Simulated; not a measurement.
Nudged elastic band run: ClF3H2Si

Input file:

```yaml
crystal:
  periodic: [false, false, false]
  atoms:
    - { symbol: Si, position_ang: [-0.422629, -0.542942, -0.605422] }
    - { symbol: Cl, position_ang: [1.613744, -0.588238, -0.72179] }
    - { symbol: F, position_ang: [-0.98615, -1.396882, -1.823405] }
    - { symbol: F, position_ang: [-0.902851, 0.950841, -0.848182] }
    - { symbol: H, position_ang: [-0.933613, -1.08426, 0.636243] }
    - { symbol: H, position_ang: [1.181159, 1.558705, 1.545124] }
    - { symbol: F, position_ang: [0.45034, 1.102676, 1.817234] }
basis:
  gaussian: { orbitals: def2-SVP }
hamiltonian:
  xc: hf
neb:
  order_check: false
  images: 5
  f_tol: 0.05
  max_iterations: 60
  final_atoms:
    - { symbol: Si, position_ang: [-0.98112721, -0.07192624, -0.28730107] }
    - { symbol: Cl, position_ang: [2.67156727, -0.54750486, 0.73112325] }
    - { symbol: F, position_ang: [-0.39150313, -0.31704602, -1.73395262] }
    - { symbol: F, position_ang: [-2.47140525, 0.43682761, -0.45280511] }
    - { symbol: H, position_ang: [-0.93220469, -1.26678608, 0.5262471] }
    - { symbol: H, position_ang: [2.25936814, 0.65233723, 0.84287634] }
    - { symbol: F, position_ang: [-0.15469513, 1.11399836, 0.3736141] }
  initial_path:
    images:
      - { positions_ang: [[-0.422629, -0.542942, -0.605422], [1.613744, -0.588238, -0.72179], [-0.98615, -1.396882, -1.823405], [-0.902851, 0.950841, -0.848182], [-0.933613, -1.08426, 0.636243], [1.181159, 1.558705, 1.545124], [0.45034, 1.102676, 1.817234]] }
      - { positions_ang: [[-0.45956577, -0.44902191, -0.47945478], [1.72604911, -0.47864107, -0.59886548], [-0.86719199, -1.3078844, -1.73847585], [-0.99625192, 0.98863681, -0.82927132], [-0.96865591, -1.09067843, 0.69246351], [1.21644202, 1.29193771, 1.33213571], [0.34917445, 1.04555129, 1.62127021]] }
      - { positions_ang: [[-0.49650254, -0.35510182, -0.35348755], [1.83835423, -0.36904413, -0.47594097], [-0.74823397, -1.2188868, -1.6535467], [-1.08965283, 1.02643263, -0.81036063], [-1.00369881, -1.09709687, 0.74868402], [1.25172504, 1.02517041, 1.11914741], [0.2480089, 0.98842658, 1.42530642]] }
      - { positions_ang: [[-0.5334393, -0.26118173, -0.22752033], [1.95065934, -0.2594472, -0.35301645], [-0.62927596, -1.1298892, -1.56861755], [-1.18305375, 1.06422844, -0.79144995], [-1.03874172, -1.1035153, 0.80490453], [1.28700806, 0.75840312, 0.90615912], [0.14684334, 0.93130188, 1.22934263]] }
      - { positions_ang: [[-0.68266861, -0.19809657, -0.24744724], [2.19096198, -0.35546642, 0.00836345], [-0.55001835, -0.85894147, -1.62372924], [-1.61250425, 0.85509483, -0.67856834], [-1.00322938, -1.1579389, 0.71201872], [1.61112809, 0.72304782, 0.88506486], [0.04633052, 0.99220071, 0.94409979]] }
      - { positions_ang: [[-0.83189791, -0.1350114, -0.26737416], [2.43126462, -0.45148564, 0.36974335], [-0.47076074, -0.58799375, -1.67884093], [-2.04195475, 0.64596122, -0.56568672], [-0.96771703, -1.21236249, 0.61913291], [1.93524811, 0.68769252, 0.8639706], [-0.05418231, 1.05309954, 0.65885694]] }
      - { positions_ang: [[-0.98112721, -0.07192624, -0.28730107], [2.67156727, -0.54750486, 0.73112325], [-0.39150313, -0.31704602, -1.73395262], [-2.47140525, 0.43682761, -0.45280511], [-0.93220469, -1.26678608, 0.5262471], [2.25936814, 0.65233723, 0.84287634], [-0.15469513, 1.11399836, 0.3736141]] }
```

Launched with:

```bash
$ dft run input.yaml --threads 2 --pin off --max-ram 3072MiB --backend cpu --events-out ev --progress --plain --runs-dir out
```

Output, in part (warnings, iteration lines, the closing report on the highest movable image, with atoms numbered from 0):

```
NEB end point (image 0): max|allowed force component| = 2.808e-2 eV/Å (the criterion of neb.relax_end_points is 1.000e-2)
NEB end point (image 6): max|allowed force component| = 1.911e-2 eV/Å (the criterion of neb.relax_end_points is 1.000e-2)
NEB iter   1: max|band force component| = 5.293e0 eV/Å  barrier→ = 2.4270 eV  barrier← = 2.9572 eV  Δτ_max = 0.2000 Å  (225 SCF iters)
NEB iter   2: max|band force component| = 3.647e0 eV/Å  barrier→ = 1.8508 eV  barrier← = 2.3810 eV  Δτ_max = 0.2000 Å  (148 SCF iters)
NEB iter   3: max|band force component| = 3.261e0 eV/Å  barrier→ = 1.9742 eV  barrier← = 2.5044 eV  Δτ_max = 0.1725 Å  (143 SCF iters)
NEB iter   4: max|band force component| = 9.663e-1 eV/Å  barrier→ = 1.8729 eV  barrier← = 2.4031 eV  Δτ_max = 0.0812 Å  (140 SCF iters)
NEB iter   5: max|band force component| = 4.792e-1 eV/Å  barrier→ = 1.8313 eV  barrier← = 2.3616 eV  CI = image 3  Δτ_max = 0.0694 Å  (132 SCF iters)
NEB iter   6: max|band force component| = 2.654e-1 eV/Å  barrier→ = 1.8397 eV  barrier← = 2.3699 eV  CI = image 3  Δτ_max = 0.0521 Å  (143 SCF iters)
NEB iter   7: max|band force component| = 1.032e-1 eV/Å  barrier→ = 1.8333 eV  barrier← = 2.3635 eV  CI = image 3  Δτ_max = 0.0716 Å  (133 SCF iters)
NEB iter   8: max|band force component| = 1.166e-1 eV/Å  barrier→ = 1.8192 eV  barrier← = 2.3494 eV  CI = image 3  Δτ_max = 0.0874 Å  (144 SCF iters)
NEB iter   9: max|band force component| = 1.239e-1 eV/Å  barrier→ = 1.8015 eV  barrier← = 2.3318 eV  CI = image 3  Δτ_max = 0.0734 Å  (140 SCF iters)
NEB iter  10: max|band force component| = 1.443e-1 eV/Å  barrier→ = 1.7793 eV  barrier← = 2.3095 eV  CI = image 3  Δτ_max = 0.0831 Å  (139 SCF iters)
NEB iter  11: max|band force component| = 1.665e-1 eV/Å  barrier→ = 1.7559 eV  barrier← = 2.2861 eV  CI = image 3  Δτ_max = 0.0857 Å  (142 SCF iters)
NEB iter  12: max|band force component| = 1.605e-1 eV/Å  barrier→ = 1.7359 eV  barrier← = 2.2661 eV  CI = image 3  Δτ_max = 0.1980 Å  (139 SCF iters)
NEB iter  13: max|band force component| = 2.606e-1 eV/Å  barrier→ = 1.7095 eV  barrier← = 2.2397 eV  CI = image 3  Δτ_max = 0.1007 Å  (159 SCF iters)
NEB iter  14: max|band force component| = 1.578e-1 eV/Å  barrier→ = 1.6924 eV  barrier← = 2.2226 eV  CI = image 3  Δτ_max = 0.0989 Å  (162 SCF iters)
NEB iter  15: max|band force component| = 1.304e-1 eV/Å  barrier→ = 1.6862 eV  barrier← = 2.2164 eV  CI = image 3  Δτ_max = 0.0986 Å  (155 SCF iters)
NEB iter  16: max|band force component| = 1.440e-1 eV/Å  barrier→ = 1.6821 eV  barrier← = 2.2123 eV  CI = image 3  Δτ_max = 0.0986 Å  (162 SCF iters)
NEB iter  17: max|band force component| = 1.532e-1 eV/Å  barrier→ = 1.6813 eV  barrier← = 2.2115 eV  CI = image 3  Δτ_max = 0.0499 Å  (148 SCF iters)
NEB iter  18: max|band force component| = 1.001e-1 eV/Å  barrier→ = 1.6799 eV  barrier← = 2.2101 eV  CI = image 3  Δτ_max = 0.0984 Å  (159 SCF iters)
NEB iter  19: max|band force component| = 7.450e-2 eV/Å  barrier→ = 1.6791 eV  barrier← = 2.2093 eV  CI = image 3  Δτ_max = 0.0984 Å  (157 SCF iters)
NEB iter  20: max|band force component| = 7.365e-2 eV/Å  barrier→ = 1.6788 eV  barrier← = 2.2090 eV  CI = image 3  Δτ_max = 0.0993 Å  (139 SCF iters)
NEB iter  21: max|band force component| = 6.450e-2 eV/Å  barrier→ = 1.6787 eV  barrier← = 2.2089 eV  CI = image 3  Δτ_max = 0.0992 Å  (141 SCF iters)
NEB iter  22: max|band force component| = 4.600e-2 eV/Å  barrier→ = 1.6786 eV  barrier← = 2.2088 eV  CI = image 3  Δτ_max = 0.0000 Å  (311 SCF iters)
Total energy: -28505.21518699 eV, -1047.5473365933 hartree
Atom 0 at    -0.511729    -0.205375    -0.162772 Å, force     0.008578     0.000962     0.006973 eV/Å
Atom 1 at     1.764528    -0.869823     0.408844 Å, force    -0.004900    -0.000310    -0.002256 eV/Å
Atom 2 at    -0.192450    -0.413612    -1.696455 Å, force     0.002726     0.000416    -0.000925 eV/Å
Atom 3 at    -1.811471     0.725873    -0.227755 Å, force    -0.002238     0.002063     0.002085 eV/Å
Atom 4 at    -0.951252    -1.268380     0.709127 Å, force    -0.002998    -0.002751    -0.001250 eV/Å
Atom 5 at     1.291462     0.767056     0.558340 Å, force     0.002638     0.003588     0.002418 eV/Å
Atom 6 at     0.410912     1.264160     0.410474 Å, force    -0.003806    -0.003968    -0.007045 eV/Å
Dipole moment:    -0.059673     0.118214     0.308080 e Å
```

It converged. Neighbouring images differ by up to 1.5 eV, so the band resolves the path poorly. A vibrational analysis at the climbing image gives one clearly imaginary mode, 501i cm⁻¹: a first-order saddle point. The orbitals stay closed-shell, which can raise the energy where a bond breaks towards radicals; this wasn't checked here.

Final band (atoms are numbered from 1 in the order of the input):

```csv
image,path coordinate (Å),energy (kcal/mol),Si1–Cl2 (Å),H6–F7 (Å),Si1–F7 (Å)
0,0.00,0.0,2.04,0.90,3.06
1,1.84,2.0,2.04,0.90,3.97
2,3.68,3.7,2.06,0.90,3.20
3,5.52,38.7,2.44,1.02,1.83
4,6.15,5.6,2.82,1.60,1.63
5,6.79,-10.4,3.35,2.08,1.60
6,7.42,-12.2,3.82,2.50,1.59
```

Run time: 34 s on 2 threads of AMD EPYC 9R45 96-Core Processor (Zen 5), on a shared host, peak memory 0.19 GiB.
